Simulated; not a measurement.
Pr+, 58 electrons, occupied as [Kr] 4d10 4f3 5s2 5p5 6s1 7s1 (not the ground configuration).

All-electron calculation, Dirac Kohn-Sham, LDA (Slater exchange, Perdew-Wang correlation), spin-unpolarised, spherical densities, point nucleus; open shells are shared between the two j in proportion to 2j + 1. Program: a radial shooting solver on a logarithmic mesh with Libxc functionals.

Energy parts (eV):
total: -251287.81
kinetic: 270243.27
electron-nucleus: -612612.65
Hartree: 96779.47
exchange-correlation: -5697.90

Orbitals (lengths in bohr, moments of r in powers of bohr; r(90%) holds 90 % of the orbital's charge):
orbital     occ.  eigenvalue (eV)  r(90%)  small-component weight
1s1/2          2        -41751.80  0.0435                4.77e-02
2s1/2          2        -6726.702   0.159                1.04e-02
2p1/2          2        -6360.858   0.142                1.04e-02
2p3/2          4        -5879.192   0.150                9.79e-03
3s1/2          2        -1461.372   0.400                3.20e-03
3p1/2          2        -1305.478   0.394                3.15e-03
3p3/2          4        -1210.091   0.411                2.97e-03
3d3/2          4        -937.1210   0.384                2.85e-03
3d5/2          6        -916.5371   0.389                2.80e-03
4s1/2          2        -301.0125   0.896                9.95e-04
4p1/2          2        -242.6960   0.933                9.27e-04
4p3/2          4        -222.0396   0.974                8.65e-04
4d3/2          4        -126.1486    1.09                7.15e-04
4d5/2          6        -122.5279    1.10                6.99e-04
4f5/2    1.28571         -15.0513    1.89                3.54e-04
4f7/2    1.71429         -14.6881    1.92                3.48e-04
5s1/2          2         -52.3904    2.14                2.19e-04
5p1/2    1.66667         -36.4537    2.42                1.76e-04
5p3/2    3.33333         -33.4440    2.54                1.61e-04
6s1/2          1         -11.6432    5.22                4.25e-05
6p1/2          0          -8.1669    6.33                3.04e-05
6p3/2          0          -7.7385    6.61                2.82e-05
7s1/2          1          -4.3783    10.7                1.21e-05

The highest occupied level is 7s1/2 at -4.378 eV. The configuration is held as typed, so some empty levels lie below it. The density falls to 0.001 e/bohr^3 at r = 4.44 bohr. Summed over all electrons, <r^2> = 118.4 bohr^2, which gives a Langevin (diamagnetic) susceptibility term of -93.7 x 10^-6 cm^3/mol.

The calculation behind this took 0.24 s (wall time) on one thread (processor not recorded).
